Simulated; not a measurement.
Reactions of CH4SSeSi, SMILES `S=C[SiH2][SeH]`.

Program: an electronic-structure code. Geometries: PBE0-D4/def2-TZVP. ΔE: electronic, gas phase. CCSD(T)/CBS is the MP2 limit (def2-TZVPP, def2-QZVPP) plus CCSD(T) − MP2 in def2-TZVPP, frozen cores. This one scheme is used for every species, atoms too. Functionals use def2-TZVPP. Open shells (•) are unrestricted, without spin–orbit coupling. Spin–orbit coupling would lower the free atoms: a little for C, S, Si; clearly for Se. Bonds to Se are less sure, by a few kJ/mol each and by 10 to 20 or more in all where they break to atoms, as the def2 sets lack core-valence functions. Scalar relativity is left out up to krypton. Each species was taken in one conformer, which may not be the lowest.

```json
{"reaction": "`S=C[SiH2][SeH]` + `O[SiH3]` → `O[SiH2][SiH2][SeH]` + `C=S`", "HF/CBS(def2) (eV)": "0.11", "PBE0-D4 (eV)": "-0.11", "CCSD(T)/CBS(def2) (eV)": "0.00"}
{"reaction": "`S=C[SiH2][SeH]` → C• + 4 H• + S• + Se• + Si•", "HF/CBS(def2) (eV)": "18.18", "PBE0-D4 (eV)": "25.98", "CCSD(T)/CBS(def2) (eV)": "26.13"}
{"reaction": "`S=C[SiH2][SeH]` + `F[SiH](F)F` → `F[Si](F)(F)[SeH]` + `[SiH3]C=S`", "HF/CBS(def2) (eV)": "0.14", "PBE0-D4 (eV)": "0.11", "CCSD(T)/CBS(def2) (eV)": "0.14"}
{"reaction": "`S=C[SiH2][SeH]` + H–F → `F[SiH2]C=S` + H₂Se", "HF/CBS(def2) (eV)": "-0.99", "PBE0-D4 (eV)": "-0.61", "CCSD(T)/CBS(def2) (eV)": "-0.69"}
{"reaction": "`S=C[SiH2][SeH]` + NH₃ → `N[SiH2]C=S` + H₂Se", "HF/CBS(def2) (eV)": "0.01", "PBE0-D4 (eV)": "0.17", "CCSD(T)/CBS(def2) (eV)": "0.14"}
{"reaction": "`S=C[SiH2][SeH]` + `[SiH3]P` → `P[SiH2][SeH]` + `[SiH3]C=S`", "HF/CBS(def2) (eV)": "0.01", "PBE0-D4 (eV)": "0.02", "CCSD(T)/CBS(def2) (eV)": "0.01"}
{"reaction": "`S=C[SiH2][SeH]` + `NCF` → `NC(F)[SeH]` + `[SiH3]C=S`", "HF/CBS(def2) (eV)": "1.33", "PBE0-D4 (eV)": "1.28", "CCSD(T)/CBS(def2) (eV)": "1.29"}
{"reaction": "`S=C[SiH2][SeH]` + CH₃SH → `CS[SiH2][SeH]` + `C=S`", "HF/CBS(def2) (eV)": "-0.59", "PBE0-D4 (eV)": "-0.66", "CCSD(T)/CBS(def2) (eV)": "-0.64"}
{"reaction": "`S=C[SiH2][SeH]` + H₂S → `S=C[SiH2]S` + H₂Se", "HF/CBS(def2) (eV)": "0.01", "PBE0-D4 (eV)": "0.02", "CCSD(T)/CBS(def2) (eV)": "0.04"}
{"reaction": "`S=C[SiH2][SeH]` + H₂O → `O[SiH2]C=S` + H₂Se", "HF/CBS(def2) (eV)": "-0.53", "PBE0-D4 (eV)": "-0.30", "CCSD(T)/CBS(def2) (eV)": "-0.33"}
```

Largest T1 diagnostic: 0.016, for `C=S`.

Wall-clock times of runs on species here (2 to 10 atoms): PBE0-D4/def2-TZVPP single point (22 runs), 0.15 to 4.5 s each on 2 to 4 threads; CCSD(T)/def2-QZVPP single point (8 runs), 0.75 to 19 s each on 2 to 4 threads, plus one NVIDIA H100 GPU for one of the runs; PBE0-D4/def2-TZVP relaxation (22 runs), 0.6 s to 2.6 min each on 2 to 4 threads; MP2/def2-QZVPP single point (14 runs), 4.3 to 30 s each on 2 to 4 threads; CCSD(T)/def2-TZVPP single point (22 runs), 0.25 s to 3.1 min each on 2 to 4 threads; PBE0-D4/def2-TZVP vibrational analysis (19 runs), 0.8 s to 2.6 min each on 2 to 4 threads. They ran on various AMD EPYC, Arm Neoverse and Intel Xeon processors (where recorded). Some hosts and some GPUs were shared, and the program was a development build.
